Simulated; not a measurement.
Program: an electronic-structure code. Geometries: PBE0-D4/def2-TZVP. ΔE: electronic, gas phase. CCSD(T)/CBS is the MP2 limit (def2-TZVPP, def2-QZVPP) plus CCSD(T) − MP2 in def2-TZVPP, frozen cores. This one scheme is used for every species. Functionals use def2-TZVPP. B3LYP here is the variant with VWN-RPA as its local correlation; programs differ in this. For Ge outer-core shells are correlated without core-valence functions, which leaves a few kJ/mol of doubt a bond. Scalar relativity is left out up to krypton. One conformer a species, not always the lowest.

Consider the cleavage of the Ge–Ge bond: `[CH3][GeH]([F])[GeH3]` + NH₃ → `[CH3][GeH]([NH2])[F]` + GeH₄.

```tsv
level	ΔE (kJ/mol)
B3LYP-D4	5.2
CCSD(T)/def2-TZVPP	-2.0
```

Task: What does CCSD(T)/CBS give? (Best estimate.)

Result: The calculation gave: +1.5 kJ/mol. The listed levels differ from it by 3.7, -3.5 kJ/mol.

Largest T1 diagnostic among the species: 0.012.

In def2-TZVPP, CCSD(T) changes the Hartree–Fock value by +11.7 kJ/mol (the triples alone add +0.7 kJ/mol) and MP2 changes it by +10.1 kJ/mol. From PBE to PBE0 (25 % exact exchange), in def2-TZVPP and without D4, ΔE moves by −3.9 kJ/mol.

CCSD(T)/CBS has its own doubt, a few kJ/mol and more with outer-core shells, so smaller differences from it don't rank the levels.

Wall-clock times of runs on species here (4 to 11 atoms): PBE0-D4/def2-TZVPP single point (4 runs), 0.46 to 6 s each on 2 to 4 threads; CCSD(T)/def2-QZVPP single point (2 runs), 10 to 33 s each on 2 threads. They ran on AMD EPYC 7R13 or Arm Neoverse V1 (where recorded). Some hosts were shared, and the program was a development build.
